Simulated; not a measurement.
Reactions of C8H18O2Si, SMILES `CC(C)(C)O[Si]OC(C)(C)C`.

Program: an electronic-structure code. Geometries: PBE0-D4/def2-TZVP. ΔE: electronic, gas phase. CCSD(T)/CBS is the MP2 limit (def2-TZVPP, def2-QZVPP) plus CCSD(T) − MP2 in def2-TZVPP, frozen cores. This one scheme is used for every species. Functionals use def2-TZVPP. For Ge outer-core shells are correlated without core-valence functions, which leaves a few kJ/mol of doubt a bond. Scalar relativity is left out up to krypton. Each species was taken in one conformer, which may not be the lowest.

```csv
reaction,MP2/CBS(def2) (kJ/mol),LDA (SPW92) (kJ/mol),B2PLYP (kJ/mol),CCSD(T)/CBS(def2) (kJ/mol)
`CC(C)(C)O[Si]OC(C)(C)C` + `O=CO` → `CC(C)(C)OC=O` + `CC(C)(C)O[Si]O`,-7,-8,-8,-7
`CC(C)(C)O[Si]OC(C)(C)C` + `CCCCO` → `CCCCOC(C)(C)C` + `CC(C)(C)O[Si]O`,-12,-15,-10,-10
`CC(C)(C)O[Si]OC(C)(C)C` + `[OH][Ge][F]` → `CC(C)(C)[O][Ge][F]` + `CC(C)(C)O[Si]O`,-3,-4,-5,-3
`CC(C)(C)O[Si]OC(C)(C)C` + `C=CN[SiH3]` → `C=CN([SiH3])C(C)(C)C` + `CC(C)(C)O[Si]O`,-2,1,17,5
```

Largest T1 diagnostic: 0.016, for `O=CO`.

Wall times of runs on species here: CCSD(T)/def2-QZVPP single point (2 runs), 34 s to 8 min each. They ran on 2 threads of AMD EPYC or AMD EPYC 7R13, plus one NVIDIA H100 GPU for one of the runs. Shared hosts and GPUs; development build.
